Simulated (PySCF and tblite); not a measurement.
Values are calculated unless marked as measured or tabulated.
System: C7H7O (charge +1), numbered as in [H]/[O+:1]=[CH:2]\[c:3]1[cH:4][cH:5][cH:6][cH:7][cH:8]1.

Geometries: GFN2-xTB; energies: revPBE/pcSseg-1 + D3(BJ); zero-point and thermal terms from GFN2-xTB harmonic modes (soft modes blended into free rotors). Rates follow Eyring's equation with the number of equivalent paths and no tunnelling. Run with tblite and PySCF.

The ion is treated without a counter-ion.

(1) What barrier does the rotation about the C3–C2 bond (torsion C4–C3–C2–O1 from 0° to 180°, rising) meet, and how fast is it at 298 K?

## Answers

(1) The electronic barrier is 20.9 kcal/mol and ΔG‡(298 K) 20.1 kcal/mol, over a Cs saddle with an imaginary mode of 336i cm⁻¹ (GFN2-xTB). With 2 equivalent paths, k is 0.024 s⁻¹, a mean lifetime of the start of 43 s against this motion.
